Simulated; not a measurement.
Gas-phase electronic energies from the program, PBE0-D4/def2-TZVP geometries. CCSD(T)/CBS is the MP2 limit (def2-TZVPP, def2-QZVPP) plus CCSD(T) − MP2 in def2-TZVPP, frozen cores. DFT in def2-TZVPP. B3LYP here is the variant with VWN-RPA as its local correlation; programs differ in this. For Ga, Ge outer-core shells are correlated without core-valence functions, which leaves a few kJ/mol of doubt a bond. Scalar relativity is left out up to krypton. One conformer a species, not always the lowest.

Consider the ligand exchange at a B–C bond: `B[CH2][Ga]([CH3])[F]` + `O[SiH2][GeH3]` → `BO[SiH2][GeH3]` + `[CH3][Ga]([CH3])[F]`.

```tsv
level	ΔE (kJ/mol)	difference from CCSD(T)/CBS
PBE-D4	-98.9	5.7
r2SCAN-D4	-103.2	1.4
PBE0-D4	-100.3	4.3
B3LYP-D4	-109.5	-4.9
ωB97X-V	-107.6	-3.0
ωB97M-V	-106.7	-2.1
B2PLYP	-108.9	-4.3
PBE	-98.9	5.7
r2SCAN	-103.2	1.4
PBE0	-100.2	4.4
B3LYP	-109.3	-4.7
HF/def2-TZVPP	-117.9	-13.3
MP2/def2-TZVPP	-104.1	0.5
SCS-MP2/def2-TZVPP	-107.8	-3.2
CCSD/def2-TZVPP	-107.2	-2.6
CCSD(T)/def2-TZVPP	-105.8	-1.2
HF/def2-QZVPP	-118.6	-14.0
MP2/def2-QZVPP	-103.6	1.0
SCS-MP2/def2-QZVPP	-107.4	-2.8
HF/CBS(def2)	-118.8	-14.2
MP2/CBS(def2)	-102.8	1.8
CCSD/CBS(def2)	-106.0	-1.4
CCSD(T)/CBS	-104.6	0
```

Largest T1 diagnostic among the species: 0.013.

In def2-TZVPP, CCSD(T) changes the Hartree–Fock value by +12.0 kJ/mol (the triples alone add +1.4 kJ/mol) and MP2 changes it by +13.8 kJ/mol.

CCSD(T)/CBS has its own doubt, a few kJ/mol and more with outer-core shells, so smaller differences from it don't rank the levels.

Wall times of runs on species here (9 to 12 atoms): PBE-D4/def2-TZVPP single point (4 runs), 1.2 to 4.6 s each; r2SCAN-D4/def2-TZVPP single point (4 runs), 2.2 to 9.1 s each; MP2/def2-QZVPP single point (4 runs), 11 to 38 s each; CCSD(T)/def2-TZVPP single point (4 runs), 29 s to 4.4 min each. They ran on 2 to 4 threads of Arm Neoverse V1 or Arm Neoverse V2 (where recorded). Some hosts were shared, and the program was a development build.
